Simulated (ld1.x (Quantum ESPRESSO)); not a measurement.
PBEsol TM dataset for potassium (K), scalar-relativistic all-electron reference.

Input for ld1.x (Quantum ESPRESSO) 7.5:

```
&input
   title='K', zed=19., rel=1, dft='PBESOL', iswitch=3,
   config='[Ar] 3d-2 4s1 4p0',
   nld=3, rlderiv=2.05, eminld=-5.0, emaxld=5.0, deld=0.02
 /
 &inputp
   pseudotype=2, tm=.true., lloc=0,
   nlcc=.true., new_core_ps=.true., rcore=0.65,
   file_pseudopw='K.UPF', file_wfcaegen='ae.wfc', file_wfcncgen='nc.wfc', file_beta='beta', file_chi='chi'
 /
3
3P  2  1   6.00   0.00  1.30  1.30  0.0
3D  3  2  -2.00   0.20  1.70  1.70  0.0
3S  1  0   2.00   0.00  1.90  1.90  0.0
 &test
   configts(1)='3s2 3p6 4s1 4p0'
 /
```

Command:

```bash
ld1.x < K.in > K.out
```

Output (shortened: banner, matrices, multipoles, cross overlaps and the repeated all-electron block are left out):

```
Program LD1 v.7.5
     --------------------------- All-electron run ----------------------------

     K
     scalar relativistic calculation

     atomic number is 19.00
     dft =PBESOL   lsd =0 sic =0 latt =0  beta=0.20 tr2=1.0E-14
     Exchange-correlation= PBESOL
                           (   1   4  10   8   0   0   0)
     mesh =1165 r(mesh) = 100.03909 a.u. xmin = -7.00 dx = 0.01250
     1 Ry =  13.60569312 eV, c = 137.03599908

     n l     nl                  e(Ry)          e(Ha)          e(eV)
     1 0     1S 1( 2.00)      -258.5105      -129.2553     -3517.2149
     2 0     2S 1( 2.00)       -25.9349       -12.9675      -352.8625
     2 1     2P 1( 6.00)       -20.5724       -10.2862      -279.9020
     3 0     3S 1( 2.00)        -2.5921        -1.2960       -35.2669
     3 1     3P 1( 6.00)        -1.3816        -0.6908       -18.7971
     4 0     4S 1( 1.00)        -0.1691        -0.0846        -2.3011
     4 1     4P 1( 0.00)        -0.0584        -0.0292        -0.7947

     final scf error:  5.7E-15 reached in  26 iterations

     Etot =   -1202.570258 Ry,    -601.285129 Ha,  -16361.801890 eV

     Ekin =    1209.590518 Ry,     604.795259 Ha,   16457.317391 eV
     Encl =   -2863.646898 Ry,   -1431.823449 Ha,  -38961.900909 eV
     Eh   =     516.546269 Ry,     258.273135 Ha,    7027.970025 eV
     Exc  =     -65.060147 Ry,     -32.530074 Ha,    -885.188397 eV

     normalization and overlap integrals

     s(1S/1S) =  1.000000  <r> =   0.0811  <r2> =    0.0089  r(max) =   0.0533
     s(2S/2S) =  1.000000  <r> =   0.3881  <r2> =    0.1786  r(max) =   0.3184
     s(2P/2P) =  1.000000  <r> =   0.3508  <r2> =    0.1527  r(max) =   0.2640
     s(3S/3S) =  1.000000  <r> =   1.2696  <r2> =    1.8680  r(max) =   1.0839
     s(3P/3P) =  1.000000  <r> =   1.4351  <r2> =    2.4512  r(max) =   1.1538
     s(4S/4S) =  1.000000  <r> =   5.0250  <r2> =   29.1577  r(max) =   4.2336
     s(4P/4P) =  1.000000  <r> =   7.0721  <r2> =   58.2879  r(max) =   5.7148

     ------------------------ End of All-electron run ------------------------

     --------------------- Generating NC pseudopotential ---------------------

      Generating local pot.: lloc=0, matching radius rcloc =   1.9000

      Computing core charge for nlcc:

       r > 0.66 : true rho core
      Core charge pseudized with two Bessel functions
      Integrated core pseudo-charge :   6.66

      Wfc   3P  rcut= 1.291  Using Troullier-Martins method

      Wfc   3D  rcut= 1.700  Using Troullier-Martins method

     ------------------- End of pseudopotential generation -------------------

     Computing logarithmic derivative in   2.03772
     Computing logarithmic derivative in   2.03772
     Computing the partial wave expansion
       no projector for channel:   0
     R is outside the sphere for l=    1 j= 0.00
     R is outside the sphere for l=    2 j= 0.00

     ---------------------- Testing the pseudopotential ----------------------

     K
     scalar relativistic calculation

     atomic number is 19.00   valence charge is  9.00
     dft =PBESOL   lsd =0 sic =0 latt =0  beta=0.20 tr2=1.0E-14
     mesh =1165 r(mesh) = 100.03909 xmin = -7.00 dx = 0.01250

     n l     nl             e AE (Ry)        e PS (Ry)    De AE-PS (Ry)
     1 0     3S   1( 2.00)       -2.59207       -2.59207        0.00000
     2 1     3P   1( 6.00)       -1.38156       -1.38158        0.00002
     2 0     4S   1( 1.00)       -0.16913       -0.17931        0.01018  !
     3 1     4P   1( 0.00)       -0.05841       -0.05935        0.00094

     eps = 9.3E-15  iter = 23

     Etot =   -1202.570258 Ry,    -601.285129 Ha,  -16361.801890 eV
     Etotps =   -74.011877 Ry,     -37.005939 Ha,   -1006.982888 eV

     Ekin =      19.687458 Ry,       9.843729 Ha,     267.861515 eV
     Encl =    -108.930584 Ry,     -54.465292 Ha,   -1482.076097 eV
     Ehrt =      45.690963 Ry,      22.845481 Ha,     621.657219 eV
     Ecxc =     -26.514079 Ry,     -13.257040 Ha,    -360.742423 eV
     (Ecc =     -16.936827 Ry,      -8.468413 Ha,    -230.437265 eV)
     Epseu=      -3.945635 Ry,      -1.972818 Ha,     -53.683102 eV

     ---------------------- End of pseudopotential test ----------------------
```

ld1.x takes every shell without a wave as core, so the model core holds the 4s electrons as well and exchange and correlation see them twice. This cancels in the reference configuration, but the file is broken for other ones, and its errors say nothing about a proper core correction.

Generation and configuration tests took about 1.2 s on one core of a shared server CPU.

Transferability test of the new file with ld1.x, input:

```
&input
   title='K', zed=19., rel=1, dft='PBESOL', iswitch=2,
   config='[Ar] 3d-2 4s1 4p0'
 /
 &test
   file_pseudo='K.UPF', nconf=6,
   configts(1)='3s2 3p6 4s1 4p0',
   configts(2)='3s2 3p6 4s0 4p0',
   configts(3)='3s2 3p6 4s0.5 4p0',
   configts(4)='3s2 3p6 4s0 4p1',
   configts(5)='3s2 3p5 4s1 4p0',
   configts(6)='3s1 3p6 4s1 4p0'
 /
```

```bash
ld1.x < K.test.in > K.test.out
```

Pseudopotential blocks of its output, shortened (energy terms left out):

```
     ---------------------- Testing the pseudopotential ----------------------

     n l     nl             e AE (Ry)        e PS (Ry)    De AE-PS (Ry)
     1 0     3S   1( 2.00)       -2.59207       -2.59207        0.00000
     2 1     3P   1( 6.00)       -1.38156       -1.38158        0.00002
     2 0     4S   1( 1.00)       -0.16913       -0.17931        0.01018  !
     3 1     4P   1( 0.00)       -0.05841       -0.05934        0.00094

     eps = 4.9E-15  iter = 24

     Etot =   -1202.570258 Ry,    -601.285129 Ha,  -16361.801890 eV
     Etotps =   -74.011877 Ry,     -37.005938 Ha,   -1006.982881 eV

     ---------------------- End of pseudopotential test ----------------------

          ---------------------- Testing the pseudopotential ----------------------

     n l     nl             e AE (Ry)        e PS (Ry)    De AE-PS (Ry)
     1 0     3S   1( 2.00)       -3.03828       -3.06131        0.02303  !
     2 1     3P   1( 6.00)       -1.82492       -1.84668        0.02176  !
     2 0     4S   1( 0.00)       -0.44603       -0.51756        0.07153  !
     3 1     4P   1( 0.00)       -0.26939       -0.14026       -0.12913  !

     eps = 2.2E-15  iter = 21

     Etot =   -1202.260299 Ry,    -601.130150 Ha,  -16357.584684 eV
     Etotps =   -73.668296 Ry,     -36.834148 Ha,   -1002.308234 eV
     dEtot_ae =       0.309959 Ry
     dEtot_ps =       0.343580 Ry,   Delta E=      -0.033621 Ry

     ---------------------- End of pseudopotential test ----------------------

          ---------------------- Testing the pseudopotential ----------------------

     n l     nl             e AE (Ry)        e PS (Ry)    De AE-PS (Ry)
     1 0     3S   1( 2.00)       -2.79864       -2.81074        0.01210  !
     2 1     3P   1( 6.00)       -1.58723       -1.59870        0.01147  !
     2 0     4S   1( 0.50)       -0.30858       -0.34117        0.03260  !
     3 1     4P   1( 0.00)       -0.17176       -0.19449        0.02273  !

     eps = 7.8E-15  iter = 20

     Etot =   -1202.451145 Ry,    -601.225572 Ha,  -16360.181272 eV
     Etotps =   -73.882512 Ry,     -36.941256 Ha,   -1005.222790 eV
     dEtot_ae =       0.119113 Ry
     dEtot_ps =       0.129364 Ry,   Delta E=      -0.010251 Ry

     ---------------------- End of pseudopotential test ----------------------

          ---------------------- Testing the pseudopotential ----------------------

     n l     nl             e AE (Ry)        e PS (Ry)    De AE-PS (Ry)
     1 0     3S   1( 2.00)       -2.70245       -2.70665        0.00420
     2 1     3P   1( 6.00)       -1.49023       -1.49338        0.00315
     2 0     4S   1( 0.00)       -0.21396       -0.23060        0.01664  !
     3 1     4P   1( 1.00)       -0.10042       -0.09914       -0.00129

     eps = 6.2E-15  iter = 22

     Etot =   -1202.458727 Ry,    -601.229363 Ha,  -16360.284430 eV
     Etotps =   -73.886223 Ry,     -36.943111 Ha,   -1005.273275 eV
     dEtot_ae =       0.111531 Ry
     dEtot_ps =       0.125654 Ry,   Delta E=      -0.014122 Ry

     ---------------------- End of pseudopotential test ----------------------

          ---------------------- Testing the pseudopotential ----------------------

     n l     nl             e AE (Ry)        e PS (Ry)    De AE-PS (Ry)
     1 0     3S   1( 2.00)       -3.55298       -3.53820       -0.01477  !
     2 1     3P   1( 5.00)       -2.30532       -2.29026       -0.01506  !
     2 0     4S   1( 1.00)       -0.63110       -0.66392        0.03282  !
     3 1     4P   1( 0.00)       -0.42319       -0.43524        0.01205  !

     eps = 5.5E-15  iter = 17

     Etot =   -1200.740419 Ry,    -600.370209 Ha,  -16336.905655 eV
     Etotps =   -72.187630 Ry,     -36.093815 Ha,    -982.162747 eV
     dEtot_ae =       1.829840 Ry
     dEtot_ps =       1.824246 Ry,   Delta E=       0.005593 Ry

     ---------------------- End of pseudopotential test ----------------------

          ---------------------- Testing the pseudopotential ----------------------

     n l     nl             e AE (Ry)        e PS (Ry)    De AE-PS (Ry)
     1 0     3S   1( 1.00)       -3.59287       -3.58766       -0.00521  !
     2 1     3P   1( 6.00)       -2.34127       -2.32787       -0.01340  !
     2 0     4S   1( 1.00)       -0.63462       -0.67055        0.03593  !
     3 1     4P   1( 0.00)       -0.42465       -0.43708        0.01243  !

     eps = 5.2E-15  iter = 19

     Etot =   -1199.490782 Ry,    -599.745391 Ha,  -16319.903484 eV
     Etotps =   -70.933817 Ry,     -35.466909 Ha,    -965.103751 eV
     dEtot_ae =       3.079476 Ry
     dEtot_ps =       3.078059 Ry,   Delta E=       0.001417 Ry

     ---------------------- End of pseudopotential test ----------------------
```
